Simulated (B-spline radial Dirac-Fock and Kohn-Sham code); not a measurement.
# Relativistic shifts of the levels of U²³⁺

System: the U²³⁺ ion, configuration [Xe] 4f14 5d1.

Both columns are ΔSCF binding energies of the configuration average from a radial B-spline solver: non-relativistic Hartree-Fock with a point nucleus, and Dirac-Fock with a finite nucleus and the Coulomb interaction alone, averaged over the two j levels with weights 2j+1.

| shell | Hartree-Fock (eV) | Dirac-Fock (eV) | shift (eV) | shift (%) |
| --- | --- | --- | --- | --- |
| 1s | 101612.1 | 116901.9 | +15289.81 | +15.05 |
| 2s | 18215.5 | 22437.2 | +4221.75 | +23.18 |
| 2p | 17615.7 | 19071.5 | +1455.81 | +8.26 |
| 3s | 5049.4 | 6139.2 | +1089.76 | +21.58 |
| 3p | 4757.4 | 5177.5 | +420.07 | +8.83 |
| 3d | 4217.8 | 4191.8 | -26.02 | -0.62 |
| 4s | 1698.1 | 1998.4 | +300.36 | +17.69 |
| 4p | 1561.7 | 1673.8 | +112.07 | +7.18 |
| 4d | 1308.8 | 1300.6 | -8.13 | -0.62 |
| 4f | 960.4 | 925.9 | -34.46 | -3.59 |
| 5s | 741.4 | 827.6 | +86.19 | +11.62 |
| 5p | 679.0 | 710.0 | +30.95 | +4.56 |
| 5d | 581.5 | 579.0 | -2.56 | -0.44 |

Relativity binds 1s, 2s, 2p, 3s, 3p, 4s, 4p, 5s, 5p more strongly, among those listed most of all 2s in relative terms, and 3d, 4d, 4f, 5d more weakly, because the contracted s and p shells screen the nucleus better.

Values without a named source are computed, but for edge energies of neutral atoms, which are taken from tables.
